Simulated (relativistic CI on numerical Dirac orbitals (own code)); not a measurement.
Inner-shell lines of Ce XXXIX

Method of calculation: Dirac-Coulomb-Breit CI, orbitals from a KLI potential per configuration, model QED, valence Slater integrals scaled by 0.85 (own radial code, finite nucleus).

Configuration list (outside the closed core 1s2 2p6 3s2 3p6): 2s²3d², 2s3d²4p. Levels of other configurations are missing.

The table holds the strongest lines. The upper levels have an inner-shell vacancy. Auger decay, open to those above the ionisation limit, is not computed, and radiative decays to configurations outside the model are missing too. Absolute energies can be off by a few tenths of a per cent, and at this charge the scaling can make term splittings too narrow, so close lines can change order. LS names give the leading component, which can be well under half, for lower levels too. Brackets number the levels in order of energy.

```csv
λ (Å),Upper,Lower,A (s⁻¹),gA (s⁻¹)
1.76617,2s3d²4p ⁵G°4 [16],2s²3d² ³F3 [3],2.89e+13,2.60e+14
1.76601,2s3d²4p ³G°5 [21],2s²3d² ¹G4 [5],3.17e+13,3.48e+14
1.76576,2s3d²4p ³F°4 [23],2s²3d² ¹G4 [5],1.66e+13,1.50e+14
1.76572,2s3d²4p ⁵G°3 [12],2s²3d² ³F2 [1],3.07e+13,2.15e+14
1.76556,2s3d²4p ³F°4 [40],2s²3d² ³F4 [7],1.55e+13,1.40e+14
1.76541,2s3d²4p ³G°5 [41],2s²3d² ³F4 [7],2.99e+13,3.28e+14
1.76511,2s3d²4p ³F°3 [45],2s²3d² ³P2 [8],3.21e+13,2.25e+14
1.76407,2s3d²4p ³H°4 [30],2s²3d² ¹G4 [5],2.03e+13,1.82e+14
1.76369,2s3d²4p ³G°3 [33],2s²3d² ¹G4 [5],2.49e+13,1.74e+14
1.763,2s3d²4p ³D°3 [49],2s²3d² ³F4 [7],2.73e+13,1.91e+14
1.75647,2s3d²4p ⁵F°4 [47],2s²3d² ³F3 [3],1.90e+13,1.71e+14
1.75645,2s3d²4p ³F°3 [48],2s²3d² ³F3 [3],3.32e+13,2.32e+14
1.75644,2s3d²4p ³G°5 [82],2s²3d² ³F4 [7],2.10e+13,2.31e+14
1.75632,2s3d²4p ³G°5 [61],2s²3d² ¹G4 [5],2.44e+13,2.69e+14
1.75628,2s3d²4p ³F°4 [62],2s²3d² ¹G4 [5],2.42e+13,2.18e+14
1.75608,2s3d²4p ³D°2 [51],2s²3d² ³F3 [3],3.96e+13,1.98e+14
1.75585,2s3d²4p ³D°1 [43],2s²3d² ³P0 [2],5.52e+13,1.66e+14
1.75573,2s3d²4p ¹F°3 [64],2s²3d² ¹G4 [5],2.67e+13,1.87e+14
1.75572,2s3d²4p ³F°2 [35],2s²3d² ³F2 [1],4.52e+13,2.26e+14
1.75572,2s3d²4p ³F°4 [84],2s²3d² ³F4 [7],3.68e+13,3.31e+14
1.75561,2s3d²4p ³D°1 [36],2s²3d² ³F2 [1],4.69e+13,1.41e+14
1.7556,2s3d²4p ³G°3 [37],2s²3d² ³F2 [1],3.62e+13,2.53e+14
1.7555,2s3d²4p ³P°1 [87],2s²3d² ³P2 [8],4.71e+13,1.41e+14
1.75537,2s3d²4p ³D°3 [85],2s²3d² ³F4 [7],3.59e+13,2.51e+14
1.75537,2s3d²4p ³D°3 [88],2s²3d² ³P2 [8],1.96e+13,1.37e+14
1.7552,2s3d²4p ³P°2 [89],2s²3d² ³P2 [8],5.01e+13,2.51e+14
1.75507,2s3d²4p ³D°3 [70],2s²3d² ¹G4 [5],2.43e+13,1.70e+14
1.75479,2s3d²4p ³D°2 [69],2s²3d² ³P2 [4],3.02e+13,1.51e+14
1.75465,2s3d²4p ¹P°1 [99],2s²3d² ¹S0 [9],6.01e+13,1.80e+14
1.75459,2s3d²4p ¹G°4 [72],2s²3d² ¹G4 [5],2.13e+13,1.92e+14
1.75422,2s3d²4p ³H°5 [76],2s²3d² ¹G4 [5],3.73e+13,4.10e+14
1.75368,2s3d²4p ³F°4 [90],2s²3d² ³F4 [7],1.87e+13,1.68e+14
1.75359,2s3d²4p ³D°3 [95],2s²3d² ³P2 [8],3.10e+13,2.17e+14
1.75359,2s3d²4p ³G°5 [91],2s²3d² ³F4 [7],4.13e+13,4.54e+14
1.75348,2s3d²4p ³G°4 [65],2s²3d² ³F3 [3],2.02e+13,1.82e+14
```

Run time: the run behind this took 0.17 s of wall time on one thread (processor not recorded).
